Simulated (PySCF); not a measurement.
Screening by computed properties: pick the candidate that meets the target.

Species are written as SMILES; each is one conformer at its optimised geometry, gas phase, non-relativistic unless stated; the electronic structure was computed with PySCF and density fitting.

The conformers computed, where there is a choice (atom-mapped SMILES and torsion angles):
- `[CH2:1]=[P:2][c:3]1[cH:4][cH:5][cH:6][cH:7][c:8]1[F:9]`: C1–P2–C3–C4 -50°
- `[CH3:1][C@H:2]([CH2:3][F:4])[C:5]([F:6])([F:7])[F:8]`: C1–C2–C3–F4 67°, C1–C2–C5–F6 -58°
- `[CH3:1][C@@H:2]([F:3])[C:4]([F:5])([F:6])[CH2:7][F:8]`: C1–C2–C4–F5 -51°, C2–C4–C7–F8 -51°
- `[CH3:1][CH:2]([CH:3]([F:4])[F:5])[CH:6]([F:7])[F:8]`: C1–C2–C3–F4 -60°, C1–C2–C6–F7 180°

The conformers of `F[C@@]12CC=C[C@@H]1C2` and `O[SiH2][Si@H]1C=CCC1` aren't listed.

(1) Wanted: electronic spatial extent ⟨r²⟩ about the centre of nuclear charge between 930 bohr² and 1500 bohr² (CAM-B3LYP/def2-SVPD) and lowest singlet excitation below 7 eV (TDDFT CAM-B3LYP/def2-SVPD), at GFN2-xTB geometries. Which candidate meets both?
A. `C=Pc1ccccc1F`
B. `C#CC(F)=C(C)C`
C. `C[C@H](CF)C(F)(F)F`
D. `C[C@@H](F)C(F)(F)CF`
E. `C#Cc1pc(C)oc1Cl`

(2) Wanted: HOMO–LUMO gap between 12.4 eV and 12.6 eV (CAM-B3LYP/def2-SVPD) and lowest triplet excitation (Tamm–Dancoff) above 7 eV (TDA CAM-B3LYP/def2-SVPD), at GFN2-xTB geometries. Which candidate meets both?
A. `CC(C(F)F)C(F)F`
B. `O[SiH2][Si@H]1C=CCC1`
C. `C[C@H](CF)C(F)(F)F`
D. `C1[C@H]2C=CC[C@]21F`
E. `C[C@@H](F)C(F)(F)CF`
F. `C#CC(F)=C(C)C`
G. `C=Pc1ccccc1F`

(3) Wanted: smallest rotational constant between 1.17 GHz and 1.3 GHz (GFN2-xTB) and dipole moment below 2.3 D (CAM-B3LYP/def2-SVPD), at GFN2-xTB geometries. Which candidate meets both?
A. `C#Cc1pc(C)oc1Cl`
B. `C#CC(F)=C(C)C`
C. `C[C@H](CF)C(F)(F)F`
D. `C=Pc1ccccc1F`
E. `FC(C(C)C(F)F)F`

(4) Wanted: HOMO energy below -8.4 eV (CAM-B3LYP/def2-SVPD) and static isotropic polarisability below 60 au (CAM-B3LYP/def2-SVPD), at GFN2-xTB geometries. Which candidate meets both?
A. `C#CC(F)=C(C)C`
B. `C#Cc1pc(C)oc1Cl`
C. `F[C@@]12CC=C[C@@H]1C2`
D. `C(F)[C@@H](C)C(F)(F)F`
E. `O[SiH2][Si@H]1C=CCC1`

## Answers

(1) A. Computed values:
```
            species  electronic spatial extent ⟨r²⟩ about the centre of nuclear charge  lowest singlet excitation
      C#CC(F)=C(C)C                                                          830 bohr²                    5.51 eV
C[C@@H](F)C(F)(F)CF                                                          900 bohr²                    9.24 eV
 C[C@H](CF)C(F)(F)F                                                          970 bohr²                    9.46 eV
       C=Pc1ccccc1F                                                         1349 bohr²                    4.57 eV
    C#Cc1pc(C)oc1Cl                                                         1644 bohr²                    5.00 eV
```

(2) A. Computed values:
| species | HOMO–LUMO gap | lowest triplet excitation (Tamm–Dancoff) |
| --- | --- | --- |
| C=Pc1ccccc1F | 7.59 eV | 2.82 eV |
| C#CC(F)=C(C)C | 8.41 eV | 3.47 eV |
| O[SiH2][Si@H]1C=CCC1 | 8.85 eV | 4.29 eV |
| C1[C@H]2C=CC[C@]21F | 9.52 eV | 4.16 eV |
| C[C@@H](F)C(F)(F)CF | 12.30 eV | 8.81 eV |
| CC(C(F)F)C(F)F | 12.54 eV | 9.26 eV |
| C[C@H](CF)C(F)(F)F | 12.71 eV | 9.10 eV |

(3) C. Computed values:
```
           species  smallest rotational constant  dipole moment
   C#Cc1pc(C)oc1Cl                     0.642 GHz         1.43 D
      C=Pc1ccccc1F                     0.823 GHz         2.48 D
    FC(C(C)C(F)F)F                     1.146 GHz         0.72 D
C[C@H](CF)C(F)(F)F                     1.200 GHz         0.88 D
     C#CC(F)=C(C)C                     1.416 GHz         2.11 D
```

(4) D. Computed values:
| species | HOMO energy | static isotropic polarisability |
| --- | --- | --- |
| C(F)[C@@H](C)C(F)(F)F | -11.46 eV | 52.2 au |
| O[SiH2][Si@H]1C=CCC1 | -8.49 eV | 101.8 au |
| F[C@@]12CC=C[C@@H]1C2 | -8.33 eV | 63.5 au |
| C#CC(F)=C(C)C | -8.02 eV | 75.0 au |
| C#Cc1pc(C)oc1Cl | -7.87 eV | 111.7 au |

Timing: 8 timed runs behind this (TDDFT CAM-B3LYP/def2-SVPD; inputs of 13 to 17 atoms) took 60 s to 2.3 min of wall time each (median 99 s), on one thread of Arm Neoverse N1 or Arm Neoverse V1 (where recorded). Some hosts were shared, so the times are rough.
